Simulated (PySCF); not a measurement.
Species: Pt(CS)2(CO)2, C4O2PtS2 (singlet state).
Structure used (PBE0-D3(BJ)/def2-SVP), in Å, numbered top down from 1:
```
atom  x, y, z in Å
Pt1   -0.0057   -0.0146   -0.0001
C2    -0.1087    0.0126    1.9287
S3    -0.1115    0.0317    3.4729
C4     1.8163   -0.0372   -0.6380
S5     3.2947   -0.0351   -1.0845
C6    -0.9155    1.5913   -0.7569
O7    -1.3793    2.5478   -1.1639
C8    -0.9791   -1.6085   -0.7013
O9    -1.4785   -2.5575   -1.0825
```

Method: PySCF 2.14.0, PBE0-D3(BJ)/def2-SVP geometry optimisation, gas phase, def2 core potentials past Kr.

Problem. Which atoms are bound to Pt1, and at what distances?

Solution. 4 atoms: C4 1.931 Å, C2 1.932 Å, C8 1.995 Å, C6 1.995 Å. The nearest atom not counted as bound is O7, at 3.13 Å (others tie with it).

Problem. List the angles at Pt1.

Solution. 
```csv
angle,degrees,distance of the outer atoms (Å)
C2–Pt1–C4,112.4,3.21
C2–Pt1–C6,110.1,3.22
C2–Pt1–C8,109.6,3.21
C4–Pt1–C8,109.6,3.21
C4–Pt1–C6,108.3,3.18
C6–Pt1–C8,106.7,3.20
```

Problem. What is the shape at Pt1?

Solution. Tetrahedral: angles from 106.7° to 112.4°; τ4 = (360° − α − β)/141° = 0.98 with α and β the two widest (0 for a square, 1 for a tetrahedron). The Pt–C distances aren't all alike: 1.931 to 1.995 Å.

Problem. What are the other bond lengths?

Solution. C2–S3, C4–S5 1.544 Å; C6–O7, C8–O9 1.138 Å.

Problem. Give some angles away from the centre.

Solution. Pt1–C2–S3 177.0°, Pt1–C6–O7 176.3°.

Problem. What are the rotational constants (commonest isotopes, rigid rotor)?

Solution. A = 745.5, B = 594.9, C = 511.7 MHz: an asymmetric top.

Charge 0, singlet. No PBE0-D3(BJ)/def2-SVP frequencies stand behind this structure, so it isn't proved a minimum.

On one thread, Intel Xeon 6975P-C (x86_64), shared host with 192 logical CPUs at a one-minute load of 44, this took 1.8 min of wall time and 0.61 GiB of memory at its peak. This is the geometry optimisation.
